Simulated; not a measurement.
Task: Charge is removed step by step from the 1s down level of the bromine ion Br24+, starting from 1s(up 1, down 1) 2s2 2p6 3s1. Calculated with a radial shooting solver on a logarithmic mesh with Libxc functionals: non-relativistic Kohn-Sham, PBE, spin-polarised, spherical densities, point nucleus; open shells are filled with parallel spins first. At the starting occupation the eigenvalue is -14213.0 eV. Estimate the energy to remove one whole electron from this level, the eigenvalue at the end, and how far E(n) bends from a straight line.

Result: Delta-SCF 14421.5 eV; final eigenvalue -14592.6 eV; the deviation from the straight line is -49.606 eV at 0.5 electron removed, the largest on the grid computed. Slater's transition state (half an electron removed) gives 14428.4 eV. Integrating minus the eigenvalue over the occupation (Janak's theorem) gives 14421.4 eV. The mean slope of the eigenvalue, de/dn, is 380 eV per electron.

Cost: 11 timed runs behind this took 0.08 to 0.09 s of wall time each (median 0.08 s), on one thread of Intel Xeon Platinum 8375C. The hosts were shared with other jobs.
